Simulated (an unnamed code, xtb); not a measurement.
One start relaxed at several levels (xtb for GFN2-xTB, else the unnamed code in def2-TZVP; correlated levels with the program's default frozen cores; the unnamed code runs unrestricted): BFH (intended: SMILES [BH]F), bond B1-F2 stretched by 0.5 A.

```xyz
3

B     -0.4584    -0.0425     0.2927
F      0.2601     0.9502    -1.0350
H      0.1983    -0.9078     0.7423
```
Charge 0, spin multiplicity 2.

Bonds are judged by distance (1.2 times the sum of covalent radii, 1.32 for bridging hydrogen, 1.5 where pieces are held stiffly; atoms across a flat four-ring of two O, N, S or halogen bridges, and doubly bridged s-block atoms, are not joined).

The multiplicity alone is fixed; the levels may sit in different spatial states.

```
level      first stationary point  lowering from it (kcal/mol)  final structure  point group  B–F bonds (Å)  B–H bonds (Å)  lowest mode (cm⁻¹)  rough cost (core-s, shared machine)
---------  ----------------------  ---------------------------  ---------------  -----------  -------------  -------------  ------------------  -----------------------------------
GFN2-xTB                  minimum                          0.0       same bonds           Cs          1.308          1.175                 927                                    -
HF                        minimum                          0.0       same bonds           Cs          1.293          1.195                1084                                    7
CAM-B3LYP                 minimum                          0.0       same bonds           Cs          1.300          1.202                1004                                   30
MP2                       minimum                          0.0       same bonds           Cs          1.309          1.199                1028                                   30
CCSD(T)                   minimum                          0.0       same bonds           Cs          1.308            ___                 ___                                  400
```

### Question
Estimate the withheld CCSD(T) entries.

### Answer

- CCSD(T), B–H bonds (Å): 1.205
- CCSD(T), lowest mode (cm⁻¹): 1014

GFN2-xTB: This xTB method has no spin polarisation; the multiplicity only sets the occupations.
HF, CAM-B3LYP: At the end point <S²> = 0.75.
MP2, CCSD(T): At the end point <S²> of the reference = 0.75.
